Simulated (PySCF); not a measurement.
C6H9P.
Z-matrix (Å and degrees, PBE0-D3(BJ)/def2-SVP geometry), rows numbered from 1:
```
C 
C   1  1.4951
C   2  1.4625  1  121.49
C   3  1.3561  2  114.77  1   179.44
P   4  1.8011  3  109.90  2    -7.10
C   5  1.8520  4  104.82  3   115.33
C   2  1.3614  1  125.74  3   179.46
H   1  1.1027  2  111.10  3   -63.70
H   1  1.0985  2  111.60  3   175.69
H   1  1.1025  2  110.91  3    54.88
H   3  1.0947  2  121.44  1     0.05
H   4  1.0915  3  124.81  2  -179.23
H   6  1.0999  5  108.84  4    72.99
H   6  1.0987  5  111.90  4   -48.36
H   6  1.0998  5  108.87  4  -169.71
H   7  1.0920  2  124.07  1    -0.56
```

All values: PBE0/pcSseg-1 and B3LYP/def2-SVPD (PySCF, non-relativistic), on one gas-phase PBE0-D3(BJ)/def2-SVP geometry that isn't relaxed in the solvent. The solvent is an IEF-PCM continuum (van der Waals radii × 1.2). The model holds no explicit solvent molecules, cavitation or dispersion.

Gas phase at PBE0/pcSseg-1: HOMO -6.47 eV, LUMO -1.05 eV, dipole 1.18 D.

Task: What does the continuum do to the energy, the frontier levels and the dipole at PBE0/pcSseg-1 in cyclohexane and benzene?

Result: 
| solvent | ε | E(solvent) − E(gas) (kJ/mol) | polarisation term (kJ/mol) | distortion of the solute (kJ/mol) | HOMO (eV) | LUMO (eV) | dipole (D) |
| --- | --- | --- | --- | --- | --- | --- | --- |
| cyclohexane | 2.017 | -5.70 | -5.98 | 0.28 | -6.48 | -1.05 | 1.32 |
| benzene | 2.271 | -6.53 | -6.90 | 0.37 | -6.49 | -1.06 | 1.35 |

Polarisation term: ½ Σ q·V over the induced surface charges. Distortion: the rise of the solute's own energy as its density leaves the gas-phase optimum. From cyclohexane to benzene the lowering changes by a factor 1.15, Onsager's factor (ε − 1)/(2ε + 1) by 1.14 and ε itself by 1.1.

Task: Which radius a makes the point-dipole formula ΔE = −[(ε − 1)/(2ε + 1)]·μ²/a³ give the value in benzene, with the gas-phase dipole?

Result: μ = 0.463 au and |ΔE| = 0.00249 Eh give a = 1.43 Å; the farthest nucleus lies 3.52 Å from the centroid of the nuclei, so such a sphere wouldn't even hold the nuclei. The formula assumes a rigid point dipole at the centre of a sphere.

Task: Which Mulliken charges (PBE0/pcSseg-1) respond most in benzene (means over atoms taken as equivalent)?

Result: 
```csv
atoms,environment,gas (e),solvent (e),change
P5,ring phosphorus,+0.509,+0.487,-0.022
C2,unsaturated ring carbon,-0.281,-0.290,-0.009
H12,hydrogen on carbon,+0.120,+0.128,+0.008
H11,hydrogen on carbon,+0.080,+0.087,+0.007
H16,hydrogen on carbon,+0.097,+0.104,+0.007
C3,unsaturated ring CH carbon,-0.035,-0.040,-0.005
H13/H14/H15,methyl hydrogen,+0.152,+0.157,+0.005
H8/H9/H10,methyl hydrogen,+0.127,+0.131,+0.004
```

Gas phase at B3LYP/def2-SVPD: HOMO -6.25 eV, LUMO -1.26 eV, dipole 1.13 D.

Task: What does the continuum do to the energy, the frontier levels and the dipole at B3LYP/def2-SVPD in benzene?

Result: 
```json
{"solvent": "benzene", "ε": "2.271", "E(solvent) − E(gas) (kJ/mol)": "-5.57", "polarisation term (kJ/mol)": "-5.96", "distortion of the solute (kJ/mol)": "0.39", "HOMO (eV)": "-6.24", "LUMO (eV)": "-1.25", "dipole (D)": "1.33"}
```

Task: How does the static polarisability (B3LYP/def2-SVPD, frozen core, with the continuum's full static response) change?

Result: 
| medium | isotropic (au) | principal values (au) | ⟨r²⟩ of the electrons (bohr²) |
| --- | --- | --- | --- |
| gas | 97.7 | 72.2, 92.4, 128.4 | 970.1 |
| benzene | 114.3 | 83.9, 108.4, 150.6 | 969.6 |

The isotropic value in benzene is 1.17 times the gas-phase one; no cavity-field correction is applied. ⟨r²⟩ is taken about the centre of nuclear charge.

Wall-clock times with 16 atoms in the input: PBE0/pcSseg-1 NMR shielding (3 runs), 20 to 28 s each; TDDFT B3LYP/def2-SVPD (2 runs), 34 s to 3.4 min each. They ran on one thread of Arm Neoverse V1. This isn't a like-for-like benchmark. The hosts were shared with other jobs, which can slow a run.
